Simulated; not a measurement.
Values are calculated unless marked as measured or tabulated.
Ionisation of the hassium ion Hs2+, [Rn] 5f14 6d5 7s1, to Hs3+, [Rn] 5f14 6d4 7s1, under several functionals. Dirac Kohn-Sham, spin-unpolarised, spherical densities, finite nucleus; open shells fill j = l - 1/2 first; a radial shooting solver on a logarithmic mesh with Libxc functionals.

[
 {"functional": "exchange-only B88", "E(Hs2+) (hartree)": "-42856.0251", "Exc (hartree)": "-647.8698", "IE (eV)": "25.893", "-e(HOMO) (eV)": "20.620", "<r> HOMO (bohr)": "1.975", "IE error (eV)": "-3.407"},
 {"functional": "RPBE", "E(Hs2+) (hartree)": "-42861.4631", "Exc (hartree)": "-653.3566", "IE (eV)": "26.874", "-e(HOMO) (eV)": "21.580", "<r> HOMO (bohr)": "1.957", "IE error (eV)": "-2.426"},
 {"functional": "exchange-only LDA", "E(Hs2+) (hartree)": "-42828.0058", "Exc (hartree)": "-619.6115", "IE (eV)": "25.874", "-e(HOMO) (eV)": "20.596", "<r> HOMO (bohr)": "1.974", "IE error (eV)": "-3.426"},
 {"functional": "LDA (Slater exchange, Perdew-Wang correlation)", "E(Hs2+) (hartree)": "-42839.7709", "Exc (hartree)": "-631.4741", "IE (eV)": "27.311", "-e(HOMO) (eV)": "21.989", "<r> HOMO (bohr)": "1.957", "IE error (eV)": "-1.989"},
 {"functional": "AM05", "E(Hs2+) (hartree)": "-42841.0778", "Exc (hartree)": "-632.7978", "IE (eV)": "27.024", "-e(HOMO) (eV)": "21.711", "<r> HOMO (bohr)": "1.953", "IE error (eV)": "-2.276"}
]

NIST Atomic Spectra Database: 29.3 eV (semi-empirical). Closest: LDA (Slater exchange, Perdew-Wang correlation). The Delta-SCF values span 1.44 eV, the total energies 33.46 hartree. The highest occupied level is 6d5/2. Spin polarisation and multiplet splitting are left out, so open shells lie too high by an amount that depends on their filling.

Beside tabulated values, note that spin-unpolarised runs miss the spin-polarisation part of the exchange energy of open shells.

Cost: 10 timed runs behind this took 0.21 to 0.23 s of wall time each (median 0.22 s), on one thread (processor not recorded).
